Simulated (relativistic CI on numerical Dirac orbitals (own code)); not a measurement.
# What each ingredient does to the levels of Th17+

Base calculation: Dirac-Coulomb-Breit CI, separate exchange-only KLI orbitals for each configuration, QED by a radiative potential, unscaled Slater integrals.

Configuration list (outside the closed core [Kr] 4d10 4f14): 5s2 5p6 5d5, 5s2 5p6 5d4 5f, 5s2 5p5 5d6, 5s2 5p6 5d4 6s, 5s2 5p6 5d4 5g, 5s2 5p6 5d4 6p, 5s 5p6 5d6, 5s2 5p5 5d5 5f, 5s2 5p6 5d3 5f 6s, 5s2 5p6 5d3 6s 6p, 5s2 5p6 5d4 6d, 5s2 5p5 5d5 5g, 5s 5p6 5d5 5f, 5s2 5p6 5d4 7s, 5s2 5p6 5d3 6s2, 5s2 5p6 5d2 5f 6s2, 5s2 5p6 5d2 5g 6s2, 5s2 5p6 5d2 6s2 6p, 5s2 5p6 5d3 6p2, 5s2 5p6 5d2 5f 6p2, 5s2 5p6 5d2 6s 6p2, 5s2 5p6 5d2 5g 6p2, 5s2 5p6 5d2 6p3, 5p6 5d7, 5p5 5d8. Double excitations out of closed p, d and f shells are left out; levels of such configurations are missing from the list, as are those of other unlisted configurations, and high levels can miss mixing partners. These lack a partner that the ground configuration has and come out too high: 5s2 5p5 5d5 5f, 5s2 5p5 5d5 5g.

Variants: (1) QED terms removed; (2) one mean potential for all configurations. Shifts of the energy above 5s2 5p6 5d5 4P_5/2, in cm⁻¹, for the lowest level and the first level of each name with at least 55 % of one term (blank where a level changes its place among those of its configuration and J or its character, or is not in the variant):

```csv
Level,Base,Δ(1),Δ(2)
5s2 5p6 5d5 4P_5/2,0,0,0
5s2 5p6 5d5 4D_1/2,132061,-276,-116
5s2 5p6 5d5 2I_13/2,132851,-275,-114
5s2 5p6 5d5 2G_7/2,152222,-273,-126
5s2 5p6 5d5 4F_5/2,156717,-276,-128
5s2 5p6 5d5 2G_9/2,181342,-286,-142
5s2 5p6 5d5 2H_11/2,207154,-424,-177
5s2 5p6 5d5 2P_1/2,250191,-392,-198
5s2 5p6 5d4 6s 6D_3/2,765767,-2065,-967
5s2 5p5 5d6 6F°_11/2,784827,+692,-971
5s2 5p6 5d4 6s 6D_5/2,786660,-2096,-962
5s2 5p5 5d6 6F°_9/2,839665,+542,-947
```

At this charge energies of transitions that change n are usually good to better than 1 %, and those within a shell (Δn = 0) to a few per cent. Terms inside the open d or f shell come out 10 to 20 % too wide with unscaled integrals.

Ionisation energy from the two ground configurations alone: base 388.335 eV. The NIST ASD value (theoretical) is 389 eV.

LS names give the leading component of a level, which can be under half, so a name can repeat, a term be missing and a line seem to break the LS rules.

Run times: 3 timed runs behind this needed 30 to 33 s of wall time each, on one thread of Arm Neoverse N1. The hosts were shared with other jobs.
